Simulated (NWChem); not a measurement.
System: InH₃O₂F₂; SMILES of its parts O.[OH][In]([F])[F]

The following NWChem deck was run.

```
start job
memory heap 200 mb stack 900 mb global 1100 mb
geometry units angstroms noautoz
  In    -0.065182     0.181472     0.159320
  F      1.361967    -1.074682     0.741571
  F      0.555779     1.703408    -0.892217
  O     -1.819911     0.092288     1.085227
  H     -2.286318     0.935498     1.044127
  O     -0.234054    -1.670955    -1.179732
  H     -1.011256    -2.218772    -1.005706
  H      0.504729    -2.061603    -0.665994
end
basis spherical
  * library def2-svp
end
ecp
  In library def2-ecp
end
dft
  xc mn15
  iterations 150
  mulliken
end
task dft energy
```

All runs use the structure optimised with PBE0/def2-SVP. def2 effective core potentials on In; no spin-orbit coupling.

Task: Give the results of this calculation. (MN15/def2-SVP with def2 effective core potentials on In.) Quantities: energy (Ha); highest occupied level (eV); orbital gap (eV); dipole (D).

Result: 
| Property | Result |
|---|---|
| energy (Ha) | -541.12 |
| highest occupied level (eV) | -9.59 |
| orbital gap (eV) | 8.42 |
| dipole (D) | 3.33 |
